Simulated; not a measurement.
A geometry optimisation was started from the structure below. TaH4, start shape: tetrahedral.

```xyz
5

Ta     0.0000     0.0000     0.0000
H      0.0000     0.0000     1.9445
H      1.8333     0.0000    -0.6482
H     -0.9167     1.5877    -0.6482
H     -0.9167    -1.5877    -0.6482
```
Charge 0, spin multiplicity 2.

### Question
Where does a relaxation with MP2/def2-TZVP with def2 ECPs, unrestricted, no frozen orbitals as run take it?

### Answer
After 5 energy evaluations the energy has fallen by 17.3 kcal/mol and the intended bonds are there, in a shape that is tetrahedral. The end point (D2d): first-order saddle, 739i cm⁻¹. The lowest imaginary mode moves mainly H2, H3, H4, H5.
Displaced along the imaginary mode, the structure relaxes by a further 0.18 kcal/mol and now the bonds are those of the previous point, in a shape that is tetrahedral (now against before: another conformation or arrangement). The end point (D2d): minimum.

Final geometry:
```xyz
5

Ta     0.0000     0.0000     0.0000
H      0.0448    -0.0778     1.7669
H      1.6808     0.0778    -0.5468
H     -0.8179     1.4168    -0.6736
H     -0.9077    -1.4168    -0.5466
```

At the end point <S²> of the reference = 0.76. Spin–orbit coupling is left out, which matters for heavy atoms. The multiplicity was held at 2; other spin states were not compared, and one may lie lower. Bonds are judged by distance (1.2 times the sum of covalent radii, 1.32 for bridging hydrogen, 1.5 where pieces are held stiffly; atoms across a flat four-ring of two O, N, S or halogen bridges, and doubly bridged s-block atoms, are not joined).
